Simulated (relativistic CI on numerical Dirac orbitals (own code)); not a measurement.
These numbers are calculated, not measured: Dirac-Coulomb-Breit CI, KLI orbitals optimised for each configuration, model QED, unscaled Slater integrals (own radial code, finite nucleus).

Configuration list (outside the closed core 1s2): 2s2, 2s.2p, 2p2, 2p.3s, 2p.3p, 2s.3s, 2s.3p, 2s.3d, 2s.4s, 2s.4p, 2s.4d, 2s.4f, 2s.5s, 2s.5p, 3s2, 2s.5d, 2s.5f, 2s.5g, 3s.3p, 3p2. Levels of other configurations are missing.

At this charge energies of transitions that change n are usually good to better than 1 %, and those within a shell (Δn = 0) to a few per cent.

Outline of the computed level scheme of Fr LXXXIV. Lowest level of each configuration: 2s2 1S_0 at 0.0 eV; 2s.2p 3P°_0 at 235.0 eV; 2p2 3P_0 at 646.9 eV; 2s.3s 3S_1 at 16145.7 eV; 2s.3p 3P°_1 at 16251.1 eV; 2p.3s 3P°_0 at 16430.9 eV; 2p.3p 3D_1 at 16493.3 eV; 2s.3d 3D_1 at 17224.2 eV; 2s.4s 3S_1 at 21627.0 eV.

Some strong electric-dipole decays among the lowest 36 levels: 2s.3d 3D_2 → 2s.2p 3P°_1 (3.3e+15 s⁻¹); 2s.3d 3D_3 → 2s.2p 3P°_2 (3.3e+15 s⁻¹); 2s.3d 1D_2 → 2s.2p 1P°_1 (2.4e+15 s⁻¹); 2s.3d 3D_1 → 2s.2p 3P°_0 (2.2e+15 s⁻¹); 2p.3p 3P_0 → 2s.2p 3P°_1 (1.6e+15 s⁻¹); 2p.3p 3P_1 → 2s.2p 3P°_2 (1.3e+15 s⁻¹); 2s.3p 1P°_1 → 2s2 1S_0 (1.2e+15 s⁻¹); 2p.3p 3D_1 → 2s.2p 3P°_1 (1.1e+15 s⁻¹).

LS names give the leading component of a level, which can be under half, so a name can repeat, a term be missing and a line seem to break the LS rules.

Timing: the calculation behind this took 1.9 s on one thread (processor not recorded).
